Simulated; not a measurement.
A set of 12 reactions (redistribution), with CCSD(T)/CBS values in kJ/mol:

```
                                                                                           reaction      ΔE
                                                `[MgH][Cl]` + `C[S][Ag]` → `C[S][Mg][Cl]` + `[AgH]`   -42.2
                                                   `[SeH][InH2]` + `B1CN1` → H₂Se + `[InH2][B]1CN1`   114.4
                  `[OH][GaH][F]` + `C[CH2][GeH]([F])[Cl]` → `C[CH2][Ga]([OH])[F]` + `[F][GeH2][Cl]`    11.7
`[CH3][Ge]([F])([F])[AlH2]` + `[SiH3]C[SiH2]Cl` → `[CH3][Ge]([F])([F])[Cl]` + `[AlH2][SiH2]C[SiH3]`    37.3
                            `N[SiH](F)CO` + `[NH2][GeH2][O]BF` → `[NH2][GeH2][O][SiH](N)F` + `OCBF`     5.8
                      `C[B]([SiH3])[SnH3]` + `CC(=O)[SiH3]` → `CB([SiH3])[SiH3]` + `C[C](=O)[SnH3]`    18.7
            `O=C=[N][Zr]([F])([F])[F]` + `[SeH][SnH3]` → `[F][Zr]([F])([F])[SeH]` + `O=C=[N][SnH3]`    65.7
                                  `C[SiH2]B(C)C` + `OB(O)O[SiH3]` → `CB(C)[SiH3]` + `COB(O)O[SiH3]`   105.6
                                      `CC[SiH2][SnH3]` + `[F][GeH3]` → `CC[SiH2]F` + `[GeH3][SnH3]`  -105.6
              `[CH3][Al]([OH])[Br]` + `C[N](C)[Zn][Br]` → `[OH][Al]([Br])[Br]` + `[CH3][Zn][N](C)C`    16.1
                    `CN[Si](F)(F)F` + `CO[SiH2][AlH][CH3]` → `CN[Si](F)(F)OC` + `[CH3][AlH][SiH2]F`    -5.7
                              `CC([SiH3])[TeH]` + `C[SiH](F)CF` → `C[SiH]([SiH3])CF` + `CC(F)[TeH]`   229.4
```

Computed with an electronic-structure code on PBE0-D4/def2-TZVP structures; ΔE is electronic, products minus reactants. CCSD(T)/CBS is the MP2 limit (def2-TZVPP, def2-QZVPP) plus CCSD(T) − MP2 in def2-TZVPP, frozen cores. This one scheme is used for every species. Functionals use def2-TZVPP. B3LYP here is the variant with VWN-RPA as its local correlation; programs differ in this. Elements past krypton have def2 core potentials. For Ag, Br, Ga, Ge, In, Mg, Se, Sn, Te, Zr outer-core shells are correlated without core-valence functions, which leaves a few kJ/mol of doubt a bond. Scalar relativity is left out up to krypton. One conformer a species, not always the lowest.

(1) Give the mean, mean absolute and largest difference (level minus CCSD(T)/CBS, kJ/mol) for: PBE-D4, B3LYP-D4, ωB97X-V, ωB97M-V, B2PLYP, PBE, r2SCAN, PBE0, B3LYP, HF/def2-TZVPP, SCS-MP2/def2-TZVPP, CCSD/def2-TZVPP, HF/def2-QZVPP, MP2/def2-QZVPP. (Best estimate.)

The largest T1 diagnostic in the set is 0.026, for `[AgH]` (customary mark 0.02).

CCSD(T)/CBS is a level of theory with its own doubt, and the functionals carry their triple-zeta basis error, so these figures describe this set and don't rank the functionals.

Results:

(1) Computed: 
```json
{"level": "PBE-D4", "mean": "-4.7", "mean absolute": "8.6", "largest": "-38.7"}
{"level": "B3LYP-D4", "mean": "-1.4", "mean absolute": "4.9", "largest": "-17.8"}
{"level": "ωB97X-V", "mean": "-1.6", "mean absolute": "4.7", "largest": "-17.8"}
{"level": "ωB97M-V", "mean": "-0.3", "mean absolute": "2.3", "largest": "-7.3"}
{"level": "B2PLYP", "mean": "-0.5", "mean absolute": "3.0", "largest": "-7.9"}
{"level": "PBE", "mean": "-4.7", "mean absolute": "8.4", "largest": "-41.2"}
{"level": "r2SCAN", "mean": "-3.3", "mean absolute": "4.7", "largest": "-20.2"}
{"level": "PBE0", "mean": "-2.8", "mean absolute": "5.3", "largest": "-28.4"}
{"level": "B3LYP", "mean": "-1.5", "mean absolute": "6.1", "largest": "-22.1"}
{"level": "HF/def2-TZVPP", "mean": "4.4", "mean absolute": "8.4", "largest": "23.5"}
{"level": "SCS-MP2/def2-TZVPP", "mean": "0.3", "mean absolute": "3.2", "largest": "8.2"}
{"level": "CCSD/def2-TZVPP", "mean": "-1.3", "mean absolute": "2.2", "largest": "-6.7"}
{"level": "HF/def2-QZVPP", "mean": "4.8", "mean absolute": "8.8", "largest": "25.4"}
{"level": "MP2/def2-QZVPP", "mean": "2.1", "mean absolute": "3.9", "largest": "18.7"}
```

Wall times of runs on species here (2 to 16 atoms): PBE-D4/def2-TZVPP single point (48 runs), 0.4 to 7.5 s each on 2 to 4 threads, plus one NVIDIA H100 GPU for 6 of the runs; B3LYP-D4/def2-TZVPP single point (48 runs), 0.55 to 40 s each on 2 to 4 threads, plus one NVIDIA H100 GPU for 6 of the runs; B97M-V/def2-TZVPP single point (34 runs), 1.2 to 20 s each on 2 to 4 threads, plus one NVIDIA H100 GPU for 2 of the runs; wB97M-V/def2-TZVPP single point (48 runs), 1.6 to 36 s each on 2 to 4 threads, plus one NVIDIA H100 GPU for 6 of the runs; PBE0-D4/def2-TZVP relaxation (48 runs), 1.7 s to 3 min each on 2 to 4 threads, plus one NVIDIA H100 GPU for 9 of the runs; PBE0-D4/def2-TZVP vibrational analysis (34 runs), 3.8 s to 6.3 min each on 2 to 4 threads, plus one NVIDIA H100 GPU for 4 of the runs. They ran on various AMD EPYC, Arm Neoverse and Intel Xeon processors (where recorded). Some hosts and some GPUs were shared, so the times are rough. The program was a development build.
